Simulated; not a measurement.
Species: Cm77+. Configuration: [Ar] 3d1 (the NIST ground configuration).

Calculated with a radial shooting solver on a logarithmic mesh with Libxc functionals: Dirac Kohn-Sham, BLYP, spin-unpolarised, spherical densities, finite nucleus; open shells fill j = l - 1/2 first; Fermi nuclear charge, rms radius 5.8153 fm.

Energy parts (hartree):
| part | energy |
|---|---|
| total | -24034.2227 |
| kinetic | 31641.7274 |
| electron-nucleus | -57683.6474 |
| Hartree | 2276.3163 |
| exchange-correlation | -268.6190 |

Orbitals (lengths in bohr, moments of r in powers of bohr; <r^-3> diverges for s and p1/2):
| orbital | occ. | eigenvalue (hartree) | <r^2> | <r^-3> | <r> |
|---|---|---|---|---|---|
| 1s1/2 | 2 | -4966.428 | 0.0002318 | - | 0.01281 |
| 2s1/2 | 2 | -1137.928 | 0.003340 | - | 0.05254 |
| 2p1/2 | 2 | -1110.647 | 0.002273 | - | 0.04224 |
| 2p3/2 | 4 | -934.0381 | 0.003390 | 42030 | 0.05279 |
| 3s1/2 | 2 | -443.6365 | 0.01977 | - | 0.1310 |
| 3p1/2 | 2 | -433.0143 | 0.01742 | - | 0.1219 |
| 3p3/2 | 4 | -386.2359 | 0.02217 | 12270 | 0.1382 |
| 3d3/2 | 1 | -372.3086 | 0.01601 | 2241 | 0.1175 |
| 3d5/2 | 0 | -362.4577 | 0.01722 | 1685 | 0.1223 |
| 4s1/2 | 0 | -231.7083 | 0.07152 | - | 0.2513 |
| 4p1/2 | 0 | -227.0439 | 0.06788 | - | 0.2438 |
| 4p3/2 | 0 | -209.2335 | 0.08117 | 4843 | 0.2670 |

The highest occupied level is 3d3/2 at -10131.0 eV. The density falls to 0.001 e/bohr^3 at r = 0.45 bohr. Summed over all electrons, <r^2> = 0.2043 bohr^2, which gives a Langevin (diamagnetic) susceptibility term of -0.162 x 10^-6 cm^3/mol. For comparison, the ionisation energy in NIST's Atomic Spectra Database is 10220 eV (theoretical). In exact Kohn-Sham theory the highest level is minus the ionisation energy, but local and semilocal functionals leave it too shallow, through self-interaction and a potential that decays too fast; potentials with the right tail come closer.

Beside tabulated values, note that spin-unpolarised runs miss the spin-polarisation part of the exchange energy of open shells.

Cost: the run behind this needed 0.1 s of wall time on one thread (processor not recorded).
